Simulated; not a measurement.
All-electron atom: Tl in [Hg] 6p1 (the NIST ground configuration). All-electron calculation, Dirac Kohn-Sham, PBEsol, spin-unpolarised, spherical densities, point nucleus; open shells fill j = l - 1/2 first. Program: a radial shooting solver on a logarithmic mesh with Libxc functionals.

Unscreened Slater integrals over Kohn-Sham orbitals (cm^-1). Large and small components are both included. Empty in this configuration: 6p3/2.

integral,value
"F0(6p1/2,6p1/2)",58293
"F0(6p1/2,6s1/2)",66495
"G1(6p1/2,6s1/2)",40901
"F0(6p1/2,5d5/2)",74130
"G3(6p1/2,5d5/2)",8754.2
"F0(6p1/2,5d3/2)",74471
"G1(6p1/2,5d3/2)",10301
"F0(6p1/2,6p3/2)",53054
"G2(6p1/2,6p3/2)",26220
"F0(6s1/2,6s1/2)",79691
"F0(6s1/2,5d5/2)",95314
"G2(6s1/2,5d5/2)",21771
"F0(6s1/2,5d3/2)",96055
"G2(6s1/2,5d3/2)",19743
"F0(6s1/2,6p3/2)",58908
"G1(6s1/2,6p3/2)",30077
"F0(5d5/2,5d5/2)",140340
"F2(5d5/2,5d5/2)",72115
"F4(5d5/2,5d5/2)",47653
"F0(5d5/2,5d3/2)",143180
"F2(5d5/2,5d3/2)",73612
"G2(5d5/2,5d3/2)",73489
"G4(5d5/2,5d3/2)",48624
"F0(5d5/2,6p3/2)",63709
"F2(5d5/2,6p3/2)",16042
"G1(5d5/2,6p3/2)",6526.8
"G3(5d5/2,6p3/2)",5109.6
"F0(5d3/2,5d3/2)",146200
"F2(5d3/2,5d3/2)",75369
"F0(5d3/2,6p3/2)",63924
"F2(5d3/2,6p3/2)",15299
"G1(5d3/2,6p3/2)",5546.3
"G3(5d3/2,6p3/2)",4499.1
"F0(6p3/2,6p3/2)",49054
"F2(6p3/2,6p3/2)",24983

Timing: the calculation behind this took 0.22 s (wall time) on one thread (processor not recorded).
